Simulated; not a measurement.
The seaborgium ion Sg+, 105 electrons, occupied as [Rn] 5f14 6d3 7s2 (the NIST ground configuration). Method: Dirac Kohn-Sham, PBE, spin-unpolarised, spherical densities, point nucleus; open shells are shared between the two j in proportion to 2j + 1; speed of light set to 205.554 atomic units (1.5 times the physical value, a model run); computed with a radial shooting solver on a logarithmic mesh with Libxc functionals.

Unscreened Slater integrals over Kohn-Sham orbitals (eV). Large and small components are both included.

integral           value
F0(7s1/2,7s1/2)   7.7389
F0(7s1/2,6d5/2)   8.9101
G2(7s1/2,6d5/2)   2.5648
F0(7s1/2,6d3/2)   8.9693
G2(7s1/2,6d3/2)   2.4150
F0(7s1/2,6p3/2)   9.4904
G1(7s1/2,6p3/2)  0.78569
F0(6d5/2,6d5/2)   11.734
F2(6d5/2,6d5/2)   6.1699
F4(6d5/2,6d5/2)   4.0890
F0(6d5/2,6d3/2)   11.902
F2(6d5/2,6d3/2)   6.2588
G2(6d5/2,6d3/2)   6.2537
G4(6d5/2,6d3/2)   4.1473
F0(6d5/2,6p3/2)   13.569
F2(6d5/2,6p3/2)   6.6489
G1(6d5/2,6p3/2)   7.6899
G3(6d5/2,6p3/2)   4.7958
F0(6d3/2,6d3/2)   12.078
F2(6d3/2,6d3/2)   6.3599
F0(6d3/2,6p3/2)   13.845
F2(6d3/2,6p3/2)   6.8898
G1(6d3/2,6p3/2)   8.1270
G3(6d3/2,6p3/2)   5.0658
F0(6p3/2,6p3/2)   16.880
F2(6p3/2,6p3/2)   9.2592

Cost: the run behind this took 0.29 s of wall time on one thread (processor not recorded).
